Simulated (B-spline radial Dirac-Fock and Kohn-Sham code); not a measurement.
# Rf: input and output of one calculation

ΔSCF core binding energies without Breit or QED terms, calculated with a radial B-spline solver. Keys: rel is the Hamiltonian (dirac, or spin-free x2c and nr, where L3 and M5 stand for the whole 2p and 3d shells), method is hf or an exchange,correlation pair (spin-unpolarised, also for the hole states), nuc the nuclear model, radius_factor scales its radius, rmax is the box in bohr, h the logarithmic mesh step, order the B-spline order, points the quadrature points per cell, c_factor scales the speed of light, and damp, ndamp, maxit and tol steer the iteration. The run stops when the commutator error falls below 10·tol·max(1, Z/10), or the numerical noise floor, and the energy has settled to about 1e-8 Ha; the virial ratio is −V/T.

Input (task.json):

```json
{"items": [{"Z": 104, "q": 0, "cfg": [[1, 0, 2], [2, 0, 2], [2, 1, 6], [3, 0, 2], [3, 1, 6], [3, 2, 10], [4, 0, 2], [4, 1, 6], [4, 2, 10], [4, 3, 14], [5, 0, 2], [5, 1, 6], [5, 2, 10], [5, 3, 14], [6, 0, 2], [6, 1, 6], [6, 2, 2], [7, 0, 2]], "A": 267, "rrms": 5.9532, "do": "settings", "holes": ["K", "L3", "M5"],
  "settings": [{"rel": "dirac", "method": "hf", "nuc": "sphere", "radius_factor": 1.0, "rmax": 45.0, "h": 0.3, "order": 8, "points": 10, "c_factor": 1.0, "maxit": 60, "damp": 0.5, "ndamp": 3, "tol": 1e-08}]}]}
```

Command: `python xray2_run.py task.json out`

Ground-state iterations:

```
iter   energy (Ha)        error
   1   -38687.66833467  6.21e+00
   2   -38690.74994186  4.11e-01
   3   -38692.50509228  1.19e-01
   4   -38692.54969513  5.41e-02
   5   -38692.55225160  1.14e-02
   6   -38692.55258099  2.99e-03
   7   -38692.55270898  1.26e-03
   8   -38692.55273509  5.26e-05
   9   -38692.55273522  3.33e-05
  10   -38692.55273524  4.16e-06
  11   -38692.55273524  1.12e-06
  12   -38692.55273524  1.73e-07
```

The ground state converged in 12 iterations, with total energy -38692.55274 Ha, virial ratio 1.75452 and highest orbital energy -5.12 eV. ΔSCF binding energies: K (1s) 157947.4 eV, L3 (2p3/2) 22964.5 eV, M5 (3d5/2) 5029.9 eV.
